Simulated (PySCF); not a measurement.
From one molecule to another.

First species: C₆H₁₂PSi (charge +1).
SMILES: `C=C[P@H+]1CC=C([SiH3])C1`

Second species: C4H7NO.
SMILES: `C=C(/C=N\[H])OC`

Levels: B3LYP/def2-SVPD for HOMO energy, LUMO energy, HOMO–LUMO gap and static isotropic polarisability; TDDFT B3LYP/def2-SVPD for lowest singlet excitation. Geometries: PBE0-D3(BJ)/def2-SVP. Each species is one conformer at its optimised geometry, gas phase, non-relativistic unless stated; the electronic structure was computed with PySCF and density fitting.

Dipoles, sizes and rotational constants follow the conformer. The torsions of the flexible species, by atom-mapped SMILES:
- `[H]/[N:4]=[CH:3]\[C:2](=[CH2:1])[O:5][CH3:6]`: C1–C2–C3–N4 179°, C1–C2–O5–C6 0°

The conformers of `C=C[P@H+]1CC=C([SiH3])C1` aren't listed.

Values for the first species:

| Quantity | Value |
| --- | --- |
| HOMO energy | -11.39 eV |
| LUMO energy | -5.75 eV |
| HOMO–LUMO gap | 5.64 eV |
| Lowest singlet excitation | 4.91 eV |
| Static isotropic polarisability | 116.4 au |

Q: Estimate the same properties for the second species, and the change in each.

A: 
```
                       property      first    second  second less first
                    HOMO energy  -11.39 eV  -6.99 eV           +4.40 eV
                    LUMO energy   -5.75 eV  -1.41 eV           +4.34 eV
                  HOMO–LUMO gap    5.64 eV   5.58 eV           -0.06 eV
      lowest singlet excitation    4.91 eV   4.71 eV           -0.20 eV
static isotropic polarisability   116.4 au   64.6 au           -51.8 au
```

On the first: S1 lies 0.73 eV below the HOMO–LUMO gap; its leading configuration is HOMO→LUMO, weight 0.99. The polarisability is 17.25 Å³ as a volume (1 au = 0.148185 Å³), or 1.53 au for each of the 76 electrons.

On the second: The 6 singlets span 4.71 to 7.09 eV, and their oscillator strengths add up to 0.49. The principal polarisabilities are 43.8, 66.8 and 83.3 au; their mean is the isotropic value.

Of two timed runs behind this (TDDFT B3LYP/def2-SVPD; inputs of 13 to 20 atoms), the shorter took 18 s of wall time and the longer 5.4 min, on one thread of AMD EPYC 7B13 or Arm Neoverse V1. The hosts were shared with other jobs.
